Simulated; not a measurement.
```yaml
crystal:
  periodic: [false, false, false]
  atoms:
    - {symbol: C, position_ang: [-1.832442, 0.410392, -0.471057]}
    - {symbol: Mo, position_ang: [0.242662, 0.090078, -0.258747]}
    - {symbol: C, position_ang: [0.824999, -0.804599, 1.561756]}
    - {symbol: D, position_ang: [0.732760, -0.967127, -1.531006]}
    - {symbol: N, position_ang: [1.012264, 1.631983, -0.342749]}
    - {symbol: H, position_ang: [-2.164852, 1.064000, 0.342727]}
    - {symbol: H, position_ang: [-2.105104, 0.874320, -1.420311]}
    - {symbol: H, position_ang: [-2.339606, -0.557916, -0.399663]}
    - {symbol: H, position_ang: [0.498253, -0.156952, 2.382659]}
    - {symbol: H, position_ang: [1.902593, -0.953443, 1.647191]}
    - {symbol: H, position_ang: [0.332422, -1.779791, 1.640261]}
    - {symbol: H, position_ang: [1.271467, -1.177208, -2.360550]}
    - {symbol: H, position_ang: [1.644983, 2.291265, -0.775814]}
basis:
  gaussian: {orbitals: def2-TZVP}
magnetization: {spin_polarized: true, initial_magnetization: 0}
hamiltonian: {xc: {name: revPBE}}
```

```sh
$ dft run in.yaml --threads 4 --pin off --events-out ev --progress --plain --max-ram 11315MiB
```

Output, abridged:

```
Error: YAML parse error: error: line 7 column 16: `D` is not an element symbol (H … Og, case-exact)
 --> <input>:7:16
5 |     - {symbol: Mo, position_ang: [0.242662, 0.090078, -0.258747]}
6 |     - {symbol: C, position_ang: [0.824999, -0.804599, 1.561756]}
7 |     - {symbol: D, position_ang: [0.732760, -0.967127, -1.531006]}
8 |     - {symbol: N, position_ang: [1.012264, 1.631983, -0.342749]}
9 |     - {symbol: H, position_ang: [-2.164852, 1.064000, 0.342727]}
```

(1) Something in this input is off. What?

## Answers

(1) An element symbol is wrong. The input was rejected before any iteration.
